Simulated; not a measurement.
Input (RI-MP2/def2-QZVPPD): A basis named .json is the Basis Set Exchange file of that set.

Input:
```yaml
crystal:
  periodic: [false, false, false]
  atoms:
    - {symbol: Si, position_ang: [-1.11042029, -0.08949484, 0.26156597]}
    - {symbol: P, position_ang: [1.07640026, 0.11080290, -0.26180823]}
    - {symbol: H, position_ang: [-1.90868884, 0.17960327, -0.96650155]}
    - {symbol: H, position_ang: [-1.44256787, 0.94929489, 1.27566173]}
    - {symbol: H, position_ang: [1.17425847, -1.10142406, -0.99033351]}
    - {symbol: H, position_ang: [1.57687840, -0.43658982, 0.94637320]}
basis:
  gaussian:
    orbitals: def2-QZVPPD.json
    fitting: {mean_field: def2-universal-jkfit, correlation: def2-QZVPPD-RIFIT.json}
total_charge: -1
magnetization: {spin_polarized: false}
correlation: {method: mp2, electrons: outside_noble_gas}
```

End of the output:

```
integrals: 0.27 GiB planned
328 factors; integrals over basis functions are off by at most 2.8e0 eV
mean field: 0.63 GiB planned
mean field evaluation 1: about -17195.9953 eV, gradient 1.7e1 eV
mean field evaluation 2: about -17197.3463 eV, gradient 6.8e0 eV
mean field evaluation 4: about -17197.5658 eV, gradient 5.9e-1 eV
mean field evaluation 8: about -17197.5707 eV, gradient 2.0e-6 eV
mean field -17197.57067192 eV, -631.9990652610 hartree, gradient 2.0e-6 eV, S^2 0.000000; 0 other end points of the search recorded, 0 dependent functions left out
10 core orbitals not correlated
626 factors; their error is unknown
reference -17197.57067192 eV, -631.9990652610 hartree; 7, 7 occupied and 267, 267 virtual orbitals, 626 factors
second order -8.84876473 eV of doubles, -0.00000000 eV of singles
Total energy: -17206.41943665 eV, -632.3242513670 hartree
```
